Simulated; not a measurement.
Input (CCSD(T)/aug-cc-pV(D+d)Z):
A basis named .json is the Basis Set Exchange file of that set.

Input:
```yaml
crystal:
  periodic: [false, false, false]
  atoms:
    - {symbol: N, position_ang: [-2.28376562, -0.89663309, -0.01310033]}
    - {symbol: C, position_ang: [-1.02723367, -0.44828422, -0.00023165]}
    - {symbol: C, position_ang: [0.18825059, -1.25438209, 0.16824801]}
    - {symbol: C, position_ang: [1.36040218, -0.56622558, 0.14628307]}
    - {symbol: S, position_ang: [1.10106054, 1.12154872, -0.08042869]}
    - {symbol: C, position_ang: [-0.62270049, 0.89820388, -0.14738099]}
    - {symbol: H, position_ang: [-2.25819849, -1.90852533, 0.11565830]}
    - {symbol: H, position_ang: [0.13978141, -2.33048846, 0.30100522]}
    - {symbol: H, position_ang: [2.36213013, -0.95580143, 0.25055452]}
    - {symbol: H, position_ang: [-1.26663402, 1.75059540, -0.29016734]}
basis:
  gaussian:
    orbitals: aug-cc-pV_D+d_Z.json
total_charge: -1
magnetization: {spin_polarized: false}
correlation: {method: ccsd_t, electrons: outside_noble_gas}
output: {forces: true}
```

End of the output:

```
cycle   2  -24.71114750 eV  change   -7.0e-1 eV  update   4.4e-2
cycle   3  -24.89991910 eV  change   -1.9e-1 eV  update   2.5e-2
cycle   4  -24.89161538 eV  change    8.3e-3 eV  update   7.9e-3
cycle   5  -24.88867835 eV  change    2.9e-3 eV  update   5.0e-3
cycle   6  -24.89005497 eV  change   -1.4e-3 eV  update   2.3e-3
cycle   7  -24.88978827 eV  change    2.7e-4 eV  update   1.4e-3
cycle   8  -24.88918860 eV  change    6.0e-4 eV  update   7.7e-4
cycle   9  -24.88923712 eV  change   -4.9e-5 eV  update   3.4e-4
cycle  10  -24.88964619 eV  change   -4.1e-4 eV  update   1.7e-4
cycle  11  -24.88943915 eV  change    2.1e-4 eV  update   8.3e-5
cycle  12  -24.88942119 eV  change    1.8e-5 eV  update   3.3e-5
cycle  13  -24.88942978 eV  change   -8.6e-6 eV  update   1.6e-5
cycle  14  -24.88942468 eV  change    5.1e-6 eV  update   5.9e-6
cycle  15  -24.88942884 eV  change   -4.2e-6 eV  update   2.7e-6
coupled cluster: 4.10 GiB planned
perturbative correction -1.25143064 eV, -0.0459892277 hartree
the calculation of the forces begins
1.11 GiB of device memory are held for the factors and their scratch space
Total energy: -16509.66363943 eV, -606.7189480971 hartree
Atom 0 at    -2.283766    -0.896633    -0.013100 Å, force    -1.263191    -0.053654    -0.062909 eV/Å
Atom 1 at    -1.027234    -0.448284    -0.000232 Å, force     0.577263     0.088166     0.020739 eV/Å
Atom 2 at     0.188251    -1.254382     0.168248 Å, force    -0.627927    -0.525627     0.031523 eV/Å
Atom 3 at     1.360402    -0.566226     0.146283 Å, force     0.618087     0.348207    -0.009737 eV/Å
Atom 4 at     1.101061     1.121549    -0.080429 Å, force     0.423718     0.632692    -0.056259 eV/Å
Atom 5 at    -0.622700     0.898204    -0.147381 Å, force     0.107219     0.160267    -0.014257 eV/Å
Atom 6 at    -2.258198    -1.908525     0.115658 Å, force    -0.003630    -0.409256     0.051306 eV/Å
Atom 7 at     0.139781    -2.330488     0.301005 Å, force    -0.011285    -0.516340     0.064360 eV/Å
Atom 8 at     2.362130    -0.955801     0.250555 Å, force     0.519484    -0.187815     0.052285 eV/Å
Atom 9 at    -1.266634     1.750595    -0.290167 Å, force    -0.339739     0.463362    -0.077051 eV/Å
Dipole moment:     1.108323    -0.020705     0.063727 e Å
```
